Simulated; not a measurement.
Values are calculated unless marked as measured or tabulated.
Isoelectronic series with 11 electrons, each ion in its NIST ground configuration. Code: a radial shooting solver on a logarithmic mesh with Libxc functionals. Model: scalar-relativistic Kohn-Sham, PBE, spin-polarised, spherical densities, point nucleus; open shells are filled with parallel spins first (spin-orbit coupling, left out, can overturn this in heavy ions). Total energies (hartree) and orbital eigenvalues (eV) (* marks an orbital that is empty in some or all of the ions):

ion    configuration  E (hartree)     3p up*   3s down*      3s up    2p down      2p up    2s down
S5+         [Ne] 3s1   -392.15726   -68.8568   -78.3039   -81.8595  -236.2503  -236.7212  -291.0699
Sc10+       [Ne] 3s1   -726.51302  -216.4800  -234.8561  -240.2425  -618.5096  -619.3225  -702.4697
Fe15+       [Ne] 3s1  -1166.56269  -441.1294  -469.2858  -476.4731  -1173.384  -1174.531  -1290.221
Ga20+       [Ne] 3s1  -1713.95056  -742.8952  -782.3618  -791.3410  -1901.781  -1903.260  -2057.435
Kr25+       [Ne] 3s1  -2370.78721  -1122.356  -1175.503  -1186.272  -2805.313  -2807.129  -3008.652
Nb30+       [Ne] 3s1  -3139.67464  -1580.353  -1650.612  -1663.172  -3886.082  -3888.242  -4149.713
Pd35+       [Ne] 3s1  -4023.75571  -2117.935  -2210.072  -2224.425  -5146.635  -5149.146  -5487.850
Sb40+       [Ne] 3s1  -5026.78237  -2736.352  -2856.790  -2872.941  -6589.946  -6592.818  -7031.877
Ba45+       [Ne] 3s1   -6153.2053  -3437.050  -3594.278  -3612.231  -8219.425  -8222.673  -8792.446
Pm50+       [Ne] 3s1   -7408.2910  -4221.679  -4426.746  -4446.505  -10038.93  -10042.57  -10782.39
Dy55+       [Ne] 3s1   -8798.2757  -5092.100  -5359.239  -5380.809  -12052.77  -12056.82  -13017.20
Lu60+       [Ne] 3s1  -10330.5691  -6050.395  -6397.820  -6421.204  -14265.75  -14270.22  -15515.62
Os65+       [Ne] 3s1  -12014.0299  -7098.884  -7549.806  -7575.010  -16683.15  -16688.08  -18300.49
Tl70+       [Ne] 3s1  -13859.3433  -8240.133  -8824.108  -8851.133  -19310.79  -19316.21  -21399.92
Rn75+       [Ne] 3s1  -15879.5539  -9476.978  -10231.69  -10260.54  -22155.03  -22160.98  -24848.92
Pa80+       [Ne] 3s1  -18090.8352  -10812.54  -11786.24  -11816.92  -25222.83  -25229.34  -28691.80
Cm85+       [Ne] 3s1  -20513.6437  -12250.24  -13505.20  -13537.69  -28521.69  -28528.84  -32985.77

Cost: 17 timed runs behind this took 0.08 to 0.1 s of wall time each (median 0.09 s), on one thread (processor not recorded).
